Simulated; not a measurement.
The numbers below are computed, except where a source is named.
Species: Pu1.7+. Configuration: [Rn] 5f6 7s(up 0.3, down 0) (fractional occupations, a model configuration).

Code: a radial shooting solver on a logarithmic mesh with Libxc functionals. Model: scalar-relativistic Kohn-Sham, r2SCAN, spin-polarised, spherical densities, finite nucleus; open shells are filled with parallel spins first (spin-orbit coupling, left out, can overturn this in heavy ions); meta-GGA in the generalised Kohn-Sham scheme; Fermi nuclear charge, rms radius 5.8948 fm.

Energy parts (hartree):
| part | energy |
|---|---|
| total | -29552.3559 |
| kinetic | 35024.8032 |
| electron-nucleus | -75024.3196 |
| Hartree | 10938.1478 |
| exchange-correlation | -490.9873 |

Orbitals (lengths in bohr, moments of r in powers of bohr):
| orbital | occ. | eigenvalue (hartree) | <r^4> |
|---|---|---|---|
| 1s down | 1 | -4495.203 | 1.748e-07 |
| 1s up | 1 | -4495.203 | 1.748e-07 |
| 2s down | 1 | -849.1215 | 0.00002367 |
| 2s up | 1 | -849.1211 | 0.00002367 |
| 2p down | 3 | -700.4846 | 0.00002202 |
| 2p up | 3 | -700.4845 | 0.00002202 |
| 3s up | 1 | -216.6981 | 0.0008321 |
| 3s down | 1 | -216.6677 | 0.0008319 |
| 3p up | 3 | -175.5064 | 0.001009 |
| 3p down | 3 | -175.4747 | 0.001009 |
| 3d up | 5 | -140.7508 | 0.0007833 |
| 3d down | 5 | -140.7269 | 0.0007830 |
| 4s up | 1 | -56.46781 | 0.01660 |
| 4s down | 1 | -56.45324 | 0.01661 |
| 4p up | 3 | -42.97348 | 0.02324 |
| 4p down | 3 | -42.96397 | 0.02324 |
| 4d up | 5 | -29.70098 | 0.02911 |
| 4d down | 5 | -29.68933 | 0.02909 |
| 4f up | 7 | -15.81166 | 0.03257 |
| 4f down | 7 | -15.78651 | 0.03243 |
| 5s up | 1 | -12.96434 | 0.2980 |
| 5s down | 1 | -12.87655 | 0.2934 |
| 5p up | 3 | -8.78291 | 0.4922 |
| 5p down | 3 | -8.65752 | 0.4839 |
| 5d up | 5 | -4.42271 | 1.001 |
| 5d down | 5 | -4.26276 | 0.9922 |
| 6s up | 1 | -2.29568 | 7.249 |
| 6s down | 1 | -2.15206 | 7.881 |
| 6p up | 3 | -1.29099 | 17.76 |
| 6p down | 3 | -1.18876 | 19.45 |
| 5f up | 6 | -0.51930 | 12.27 |
| 7s up | 0.3 | -0.46794 | 292.4 |
| 5f down | 0 | -0.35742 | 17.88 |

The highest occupied level is 7s up at -12.733 eV. The spin density at the nucleus is 63.48 e/bohr^3 (1s 0.43, 2s -0.87, 3s -22.64, 4s 29.14, 5s -99.60, 6s 86.97, 7s 70.05). The density falls to 0.001 e/bohr^3 at r = 3.97 bohr.

Run time: the calculation behind this took 0.28 s of wall time on one thread (processor not recorded).
